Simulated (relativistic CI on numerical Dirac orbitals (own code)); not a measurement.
**Og CXVI: computed level list**

Method of calculation: Dirac-Coulomb-Breit CI, KLI orbitals optimised for each configuration, model QED (radiative potential, 1s self-energy scaled to tabulated hydrogen-like ionisation energies up to Z = 110 and extrapolated), unscaled Slater integrals (own radial code, finite nucleus).

Configuration list (outside the closed core 1s2): 2s, 2p, 3s, 3p, 3d, 4s, 4p, 4d, 4f, 5s, 5p, 5d, 5f, 5g, 6s, 6p, 6d. Levels of other configurations are missing.

The lowest level is 2s ²S1/2, with 100 % of that term; Hund's rules for 2s give ²S with J = 1/2, in agreement.

| No. | Configuration | Term | J | E (Ry) | % | Lifetime (s) | jj configuration (%) |
| --- | --- | --- | --- | --- | --- | --- | --- |
| 1 | 2s | ²S | 1/2 | 0.00 | 100 |  | 2s (100) |
| 2 | 2p | ²P° | 1/2 | 9.93 | 100 | 1.43e-09 | 2p1/2 (100) |
| 3 | 2p | ²P° | 3/2 | 1178.33 | 100 | 5.29e-16 | 2p3/2 (100) |
| 4 | 3s | ²S | 1/2 | 2763.69 | 100 | 2.55e-16 | 3s (100) |
| 5 | 3p | ²P° | 1/2 | 2764.33 | 100 | 1.19e-16 | 3p1/2 (100) |
| 6 | 3d | ²D | 3/2 | 3113.09 | 100 | 6.61e-17 | 3d3/2 (100) |
| 7 | 3p | ²P° | 3/2 | 3113.12 | 100 | 5.55e-16 | 3p3/2 (100) |
| 8 | 3d | ²D | 5/2 | 3181.18 | 100 | 8.55e-17 | 3d5/2 (100) |
| 9 | 4s | ²S | 1/2 | 3670.75 | 100 | 4.20e-16 | 4s (100) |
| 10 | 4p | ²P° | 1/2 | 3670.78 | 100 | 2.20e-16 | 4p1/2 (100) |
| 11 | 4p | ²P° | 3/2 | 3814.06 | 100 | 8.26e-16 | 4p3/2 (100) |
| 12 | 4d | ²D | 3/2 | 3814.10 | 100 | 1.49e-16 | 4d3/2 (100) |
| 13 | 4f | ²F° | 5/2 | 3843.19 | 100 | 3.49e-16 | 4f5/2 (100) |
| 14 | 4d | ²D | 5/2 | 3843.27 | 100 | 1.95e-16 | 4d5/2 (100) |
| 15 | 4f | ²F° | 7/2 | 3856.53 | 100 | 3.82e-16 | 4f7/2 (100) |
| 16 | 5p | ²P° | 1/2 | 4067.63 | 100 | 3.97e-16 | 5p1/2 (100) |
| 17 | 5s | ²S | 1/2 | 4067.66 | 100 | 7.24e-16 | 5s (100) |
| 18 | 5p | ²P° | 3/2 | 4139.18 | 100 | 1.32e-15 | 5p3/2 (100) |
| 19 | 5d | ²D | 3/2 | 4139.21 | 100 | 2.85e-16 | 5d3/2 (100) |
| 20 | 5f | ²F° | 5/2 | 4154.13 | 100 | 6.57e-16 | 5f5/2 (100) |
| 21 | 5d | ²D | 5/2 | 4154.17 | 100 | 3.73e-16 | 5d5/2 (100) |
| 22 | 5g | ²G | 7/2 | 4161.01 | 100 | 1.21e-15 | 5g7/2 (100) |
| 23 | 5f | ²F° | 7/2 | 4161.02 | 100 | 7.23e-16 | 5f7/2 (100) |
| 24 | 5g | ²G | 9/2 | 4165.00 | 100 | 1.26e-15 | 5g9/2 (100) |
| 25 | 6p | ²P° | 1/2 | 4274.44 | 100 | 6.59e-16 | 6p1/2 (100) |
| 26 | 6s | ²S | 1/2 | 4274.47 | 100 | 1.18e-15 | 6s (100) |
| 27 | 6p | ²P° | 3/2 | 4315.02 | 100 | 2.04e-15 | 6p3/2 (100) |
| 28 | 6d | ²D | 3/2 | 4315.04 | 100 | 4.86e-16 | 6d3/2 (100) |
| 29 | 6d | ²D | 5/2 | 4323.68 | 100 | 6.37e-16 | 6d5/2 (100) |

Energies count from the lowest computed level; ° marks odd parity; lifetimes are radiative, by E1, M1, E2, M2 decay to levels of this space only. Filled j subshells are mostly left out of the jj labels.

The mean weight of the leading LS term, summed over parents, in these 29 levels is 100 %, and that of the leading jj configuration (from the same eigenvectors) 100 %.

At this charge energies of transitions that change n are usually good to better than 1 %, and those within a shell (Δn = 0) to a few per cent.

Time and hardware: the calculation behind this took 1.2 s of wall time on one thread (processor not recorded).
